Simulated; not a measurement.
Mt, 109 electrons, occupied as [Rn] 5f14 6d7 7s2 (a chosen configuration; the ground configuration is not known).

Calculated with a radial shooting solver on a logarithmic mesh with Libxc functionals: scalar-relativistic Kohn-Sham, HCTH/407, spin-polarised, spherical densities, point nucleus; open shells are filled with parallel spins first (spin-orbit coupling, left out, can overturn this in heavy ions).

Energy parts (eV):
total: -1189735.26
kinetic: 1561236.09
electron-nucleus: -3160100.09
Hartree: 427353.07
exchange-correlation: -18224.33

Orbitals (lengths in bohr, moments of r in powers of bohr; r(max) is where P^2 peaks):
orbital  occ.  eigenvalue (eV)      <r^2>    r(max)
1s down     1        -179585.7  0.0001530  0.005607
1s up       1        -179585.7  0.0001530  0.005607
2s up       1        -36096.55   0.002236   0.03597
2s down     1        -36096.46   0.002236   0.03597
2p up       3        -27469.43   0.002286   0.03306
2p down     3        -27469.35   0.002286   0.03306
3s up       1        -9594.967    0.01452    0.1038
3s down     1        -9594.926    0.01452    0.1038
3p up       3        -7287.933    0.01721    0.1119
3p down     3        -7287.891    0.01721    0.1119
3d up       5        -5842.688    0.01463   0.09250
3d down     5        -5842.621    0.01463   0.09250
4s up       1        -2694.350    0.06506    0.2302
4s down     1        -2694.277    0.06506    0.2302
4p up       3        -1948.407    0.08166    0.2564
4p down     3        -1948.337    0.08166    0.2564
4d up       5        -1397.853    0.08799    0.2589
4d down     5        -1397.770    0.08799    0.2589
4f up       7        -874.5008    0.08018    0.2186
4f down     7        -874.4216    0.08017    0.2186
5s up       1        -676.2293     0.2539    0.4606
5s down     1        -676.0509     0.2539    0.4606
5p up       3        -430.4520     0.3398    0.5262
5p down     3        -430.3071     0.3399    0.5262
5d up       5        -232.7284     0.4414    0.5801
5d down     5        -232.5940     0.4410    0.5802
6s up       1        -114.2668      1.103    0.9271
6s down     1        -113.5193      1.094    0.9254
6p up       3         -51.7236      1.780     1.134
5f up       7         -51.2601     0.7018    0.6527
5f down     7         -50.9262     0.6945    0.6525
6p down     3         -50.1752      1.757     1.128
7s up       1          -8.8761      7.829     2.229
7s down     1          -7.4237      8.675     2.281
6d up       5          -6.9047      4.456     1.531
6d down     2          -4.9392      4.911     1.524

The highest occupied level is 6d down at -4.939 eV. The density falls to 0.001 e/bohr^3 at r = 4.52 bohr. Spin moment in Bohr magnetons: 3.

Time and hardware: the calculation behind this took 0.47 s of wall time on one thread (processor not recorded).
